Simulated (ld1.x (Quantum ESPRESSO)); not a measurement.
PBE PAW dataset for V (Z = 23), scalar-relativistic all-electron reference.

```
Element                 : V (Z = 23)
Generator               : ld1.x (Quantum ESPRESSO) 7.5
Type                    : PAW
Functional              : PBE
Relativity              : scalar-relativistic
Frozen core             : [Ne]
Valence charge          : 13
Reference configuration : 3s2 3p6 3d3 4s2 4p0
Partial waves           : 3s (bound): rcut 1.25, rcutus 1.35 bohr; 4s (bound): rcut 1.25, rcutus 1.35 bohr; 3p (bound): rcut 1.55, rcutus 1.70 bohr; 4p (bound, empty): rcut 1.55, rcutus 1.70 bohr; 3d (bound): rcut 1.50, rcutus 1.90 bohr; 3d channel at 3.85 Ry: rcut 1.50, rcutus 1.90 bohr
Local potential         : all-electron potential smoothed inside 1.20 bohr (lloc = -1)
Core correction         : Bessel-smoothed model core, default radius (core density twice the valence density)
Augmentation charge     : PSQ, radius 1.40 bohr
```

(1) Is the overlap operator S = 1 + Σ q|β⟩⟨β| positive definite (Bessel basis up to 400 Ry)?

(2) Tests: 3s2 3p6 3d3 4s1 4p0; 3s2 3p6 3d3 4s0 4p0; 3s2 3p6 3d2 4s0 4p0; 3s2 3p6 3d2 4s2 4p0; 3s2 3p6 3d3 4s0 4p2; 3s2 3p6 3d3 4s1 4p1; 3s1 3p6 3d3 4s2 4p0. Which has the largest error in its energy relative to the reference configuration, and how large is it?

## Answers

(1) No: its lowest eigenvalue is -1.021, in the p channel, so the generalised eigenproblem breaks down once the basis is large enough.

(2) 3s1 3p6 3d3 4s2 4p0, with +210 meV (all-electron minus pseudo) on +77.43 eV.

The ghost test of this file was not conclusive. Its overlap operator is not positive definite in a basis up to 400 Ry (lowest eigenvalue p -1.02), so the file is unfit for use: the generalised eigenproblem breaks down once the basis is large enough, and its test numbers describe a broken file.

Cost: the run behind this took 1.7 s (wall time) on one thread (processor not recorded).
